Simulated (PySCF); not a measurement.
A geometry optimisation on `C=C(C)[C@H](CC)C(N)=O`.

Method: PBE0-D3(BJ)/def2-SVP geometry optimisation, gas phase (PySCF 2.14.0). Start geometry: GFN2-xTB. A driver script takes a list of jobs; this job's settings line and coordinates (Å) are shown.

Command:
```bash
OMP_NUM_THREADS=1 python probes_run.py task.json out
```

Input:
```
{"job": {"xc": "PBE0", "basis": "def2-SVP", "d3": "d3bj", "grid": 1, "shake": 0.01, "kind": "geom"}, "charge": 0, "multiplicity": 1}
C      1.974390     0.926570     1.082290
C      1.270120     0.171190     0.244150
C      1.927610    -0.717230    -0.760130
C     -0.201720     0.166970     0.226520
C     -0.819050    -1.255760     0.325530
C     -2.310090    -1.213800     0.648490
C     -0.659020     0.835170    -1.075390
N     -0.517810     2.189940    -1.053070
O     -1.077850     0.251740    -2.028910
H      3.027800     0.972400     1.090180
H      1.458240     1.578320     1.814280
H      1.871100    -1.754790    -0.433870
H      2.973720    -0.457150    -0.854100
H      1.451850    -0.618880    -1.717180
H     -0.609780     0.759550     1.063940
H     -0.665460    -1.748890    -0.605980
H     -0.283600    -1.782610     1.118380
H     -2.503460    -0.698000     1.597280
H     -2.847740    -0.713620    -0.138840
H     -2.719410    -2.224140     0.736230
H     -0.102510     2.649460    -0.287700
H     -0.702410     2.687930    -1.898520
```

Output:
```
step   0  E = -403.79988590  max force = 0.031052
step   1  E = -403.80694635  max force = 0.008764
step   2  E = -403.80726705  max force = 0.002197
step   3  E = -403.80728740  max force = 0.003322
step   4  E = -403.80745571  max force = 0.001715
step   5  E = -403.80754182  max force = 0.001712
step   6  E = -403.80764368  max force = 0.001221
step   7  E = -403.80774432  max force = 0.000801
step   8  E = -403.80778199  max force = 0.000721
step   9  E = -403.80781375  max force = 0.000825
step  10  E = -403.80786836  max force = 0.001128
step  11  E = -403.80788852  max force = 0.000897
step  12  E = -403.80789529  max force = 0.000366
optimisation converged
```

Energies in Eh; «max force» is the largest Cartesian gradient component in Eh/bohr.

Give the first gradient maximum in eV/Å.

With 1 Eh/bohr = 51.422 eV/Å, 1.597 eV/Å.

How much energy does the optimisation release, in kJ/mol?

E(step 0) − E(last step) = 0.008009 Eh, which is 21.0 kJ/mol.

Main results: final energy -403.80790 Eh after 12 steps; dipole 3.06 D.

Estimate the wall time. Hardware: Intel Xeon Platinum 8488C, one thread, no GPU, shared host. And the peak memory of the process?

About 3.9 min, with 0.79 GiB resident at the peak, the Python interpreter and its libraries included.
Labels such as C1 count atoms from 1, the log's own numbers from 0.
